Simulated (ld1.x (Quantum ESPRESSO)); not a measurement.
Cutoff test, Ca (Z = 20), TM

- Element: calcium
- Generator: ld1.x (Quantum ESPRESSO) 7.5
- Type: norm-conserving Troullier–Martins (Kleinman–Bylander form)
- Functional: revPBE
- Relativity: scalar-relativistic
- Frozen core: [Ne]
- Valence charge: 10
- Reference configuration: 3s2 3p6 3d1 4s1 4p0
- Partial waves: 3s (bound): rc 1.80 bohr; 3p (bound): rc 1.90 bohr; 3d (bound): rc 3.15 bohr
- Local potential: all-electron potential smoothed inside 3.10 bohr (lloc = -1)
- Core correction: Bessel-smoothed model core inside 1.30 bohr

Occupied shells without a wave of their own: 4s. They enter only through the test configuration that unscreens the potential, and ld1.x also counts them in the model core charge.

The pseudo-atom Hamiltonian at the reference potential is diagonalised in spherical Bessel functions j_l(qr) that vanish at 20 bohr, with q² up to the cutoff. All-electron valence levels (Ry): 3s -3.3014, 4s -0.2413, 3p -1.9068, 4p -0.0907, 3d -0.0549.

Q: How do the lowest levels (Ry) of each channel move with the cutoff, and are there ghosts?

A:

```json
{"cutoff (Ry)": "8", "s #1": "-3.2630", "s #2": "-0.2312", "p #1": "-1.2884", "p #2": "-0.0672", "d #1": "0.0051", "f #1": "0.0733", "f #2": "0.1947", "Σ f·Δε (mRy)": "3849.2"}
{"cutoff (Ry)": "15", "s #1": "-3.2727", "s #2": "-0.2324", "p #1": "-1.8034", "p #2": "-0.0843", "d #1": "-0.0325", "f #1": "0.0733", "f #2": "0.1947", "Σ f·Δε (mRy)": "700.8"}
{"cutoff (Ry)": "25", "s #1": "-3.2973", "s #2": "-0.2329", "p #1": "-1.9023", "p #2": "-0.0867", "d #1": "-0.0547", "f #1": "0.0733", "f #2": "0.1947", "Σ f·Δε (mRy)": "35.7"}
{"cutoff (Ry)": "35", "s #1": "-3.3002", "s #2": "-0.2330", "p #1": "-1.9066", "p #2": "-0.0868", "d #1": "-0.0549", "f #1": "0.0733", "f #2": "0.1947", "Σ f·Δε (mRy)": "4.1"}
{"cutoff (Ry)": "50", "s #1": "-3.3010", "s #2": "-0.2330", "p #1": "-1.9067", "p #2": "-0.0868", "d #1": "-0.0549", "f #1": "0.0733", "f #2": "0.1947", "Σ f·Δε (mRy)": "1.5"}
{"cutoff (Ry)": "70", "s #1": "-3.3013", "s #2": "-0.2330", "p #1": "-1.9068", "p #2": "-0.0868", "d #1": "-0.0549", "f #1": "0.0733", "f #2": "0.1947", "Σ f·Δε (mRy)": "0.1"}
{"cutoff (Ry)": "400", "s #1": "-3.3014", "s #2": "-0.2330", "p #1": "-1.9069", "p #2": "-0.0868", "d #1": "-0.0549", "f #1": "0.0733", "f #2": "0.1947", "Σ f·Δε (mRy)": "0.0"}
```

Result: no extra level below or beside the all-electron valence levels (s, p, d, f tested); 10 mRy is reached at 30 Ry and 1 mRy at 55 Ry.

ld1.x takes every shell without a wave as core, so the model core holds the 4s electrons as well and exchange and correlation see them twice. This cancels in the reference configuration, but the file is broken for other ones, and its errors say nothing about a proper core correction.

Run time: the run behind this took 1.5 s of wall time on one thread (processor not recorded).
